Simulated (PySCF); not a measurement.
One averaged value for each set of equivalent atoms, no relativistic terms, a single conformation, no solvent. Shielding tensors at PBE0/pcSseg-1 (GIAO); GFN2-xTB structure; PySCF 2.14.0 with density-fitted response routines.

δ = σ(ref) − σ, references computed at the same level: 1H and 13C against TMS. Shifts are as computed. Against solution values, carbons near 30 ppm lie about +3 ppm off and those near 130 ppm about +5 ppm; carbons on Cl a further +6 ppm. Of 1309 compounds with measured shifts, 239 miss one by over three times the rms of a fit or turn the order of signals round; such compounds aren't used in these exercises. Carbons bonded to Cl come out too deshielded. OH and NH positions are gas-phase values without hydrogen bonding to other molecules.

(1) Order these molecules by the shift of their most deshielded carbon-bound hydrogen, lowest δ first.
A. O=C=C(CCl)[SiH2]C=O
B. O=C=C(C=O)C[SiH2]Cl
C. c1c[nH]nn1

(2) Order these molecules by the shift of their most shielded carbon, lowest δ first.
A. CO[SiH2][SiH2]c1ccccc1
B. c1c[nH]nn1
C. O=C=C(C=O)C[SiH2]Cl

(3) How many 13C and 1H signals does each give (equivalence by symmetry and fast rotation, but not about amide C–N or C=N bonds)? `c1c[nH]nn1`, `O=C=C(CCl)[SiH2]C=O`, `CO[SiH2][SiH2]c1ccccc1`, `O=C=C(C=O)C[SiH2]Cl`

Answers

(1) C (7.89 ppm, hydrogen on an aromatic CH next to a ring nitrogen), B (9.33 ppm, hydrogen on an aldehyde carbonyl carbon), A (12.27 ppm, hydrogen on a carbonyl carbon).

(2) C (13.1 ppm, allylic sp3 CH2 bonded to Si), A (56.1 ppm, methyl carbon bonded to O), B (126.9 ppm, aromatic CH next to a ring nitrogen).

(3) c1c[nH]nn1: 2 C, 3 H; O=C=C(CCl)[SiH2]C=O: 4 C, 3 H; CO[SiH2][SiH2]c1ccccc1: 5 C, 6 H; O=C=C(C=O)C[SiH2]Cl: 4 C, 3 H.

Cost: 4 timed runs behind this (PBE0/pcSseg-1 NMR shielding; inputs of 8 to 22 atoms) needed 16 s to 1.7 min of wall time each, on one thread of Arm Neoverse N1 (where recorded). Some hosts were shared with other jobs.
